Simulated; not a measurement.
The mean radii <r> (bohr) of the occupied orbitals of an atom or ion are listed with their occupations. All-electron calculation, non-relativistic Kohn-Sham, LDA (Slater exchange, Perdew-Wang correlation), spin-unpolarised, spherical densities, point nucleus. Program: a radial shooting solver on a logarithmic mesh with Libxc functionals.

orbital  occ.      <r>
1s          2  0.01626
2s          2  0.06759
2p          6  0.05696
3s          2   0.1608
3p          6   0.1515
3d          4   0.1301

Name the element and its charge.

Answer. Z = 93, neptunium, charge +71: Np71+ in [Ar] 3d4. The 1s radius gives Z: for a bare nucleus <r> = 1.5/Z, 0.01613 bohr for Z = 93, and screening makes it slightly larger (0.01626 here). The occupations add up to 22, and the charge is Z minus that.

Cost: the calculation behind this needed 0.04 s (wall time) on one thread (processor not recorded).
